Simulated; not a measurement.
Kr4+, 32 electrons, occupied as [Ar] 3d10 4s1 4p2 5s1 (not the ground configuration).

All-electron calculation, scalar-relativistic Kohn-Sham, PBE, spin-polarised, spherical densities, finite nucleus; open shells are filled with parallel spins first; Fermi nuclear charge, rms radius 4.1884 fm. Program: a radial shooting solver on a logarithmic mesh with Libxc functionals.

Energy parts (eV):
total: -75758.732
kinetic: 77497.407
electron-nucleus: -180704.691
Hartree: 30022.271
exchange-correlation: -2573.719

Orbitals (lengths in bohr, moments of r in powers of bohr; r(max) is where P^2 peaks):
| orbital | occ. | eigenvalue (eV) | r(max) |
|---|---|---|---|
| 1s up | 1 | -14225.61 | 0.02708 |
| 1s down | 1 | -14225.20 | 0.02708 |
| 2s up | 1 | -1930.345 | 0.1542 |
| 2s down | 1 | -1930.101 | 0.1542 |
| 2p up | 3 | -1714.564 | 0.1234 |
| 2p down | 3 | -1714.223 | 0.1234 |
| 3s up | 1 | -329.0385 | 0.4667 |
| 3s down | 1 | -328.4342 | 0.4668 |
| 3p up | 3 | -260.2516 | 0.4628 |
| 3p down | 3 | -259.5698 | 0.4629 |
| 3d up | 5 | -146.3425 | 0.4105 |
| 3d down | 5 | -145.5093 | 0.4103 |
| 4s up | 1 | -80.4459 | 1.268 |
| 4s down | 0 | -75.3674 | 1.257 |
| 4p up | 2 | -63.3624 | 1.387 |
| 4p down | 0 | -57.9971 | 1.375 |
| 4d up | 0 | -38.7585 | 1.726 |
| 5s up | 1 | -32.2904 | 2.858 |
| 5p up | 0 | -26.8922 | 3.186 |

The highest occupied level is 5s up at -32.290 eV. The configuration is held as typed, so some empty levels lie below it. The electron density at the nucleus is 5.013e+04 e/bohr^3 (large components only). Spin moment in Bohr magnetons: 4. The spin density at the nucleus is 73.07 e/bohr^3 (1s -0.05, 2s 0.30, 3s -0.25, 4s 57.68, 5s 15.39).

The run behind this took 0.26 s (wall time) on one thread (processor not recorded).
